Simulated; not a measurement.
Basis-set extrapolation for `C=CC(C=C)=CC` (PBE0-D4/def2-TZVP geometry, frozen core, the Gaussian-basis code of the program). Multiplicity 1, RHF reference.

```
                      def2-TZVPP   def2-QZVPP
                 HF  -270.936833  -270.948828
    MP2 correlation    -1.143657    -1.215459
CCSD(T) correlation    -1.256106      not run
```

Energies in hartree. Use E(X) = E(∞) + A·exp(−7.88·√X) for Hartree–Fock and E(X) = E(∞) + B·X^(−2.97) for correlation, with X = 3 and 4, and add CCSD(T) minus MP2 of the smaller set to the MP2 limit.

Question: What is the CCSD(T) energy at the basis-set limit?

Answer: HF limit: -270.948828 + (-0.011995) × 0.13774 = -270.95048. MP2 limit: -1.215459 + (-0.071802) × 0.74074 = -1.26865. Higher-order term: -1.256106 − (-1.143657) = -0.11245. Total: -272.33158 hartree, 87.0 kcal/mol below CCSD(T)/def2-TZVPP.

Wall times of runs on this molecule (17 atoms): PBE0-D4/def2-TZVPP single point, 2.1 s; PBE0-D4/def2-TZVP relaxation, 60 s. They ran on one NVIDIA H100 GPU, with 2 threads of AMD EPYC 7R13. The hosts and some GPUs were shared, so the times are rough. The program was a development build.
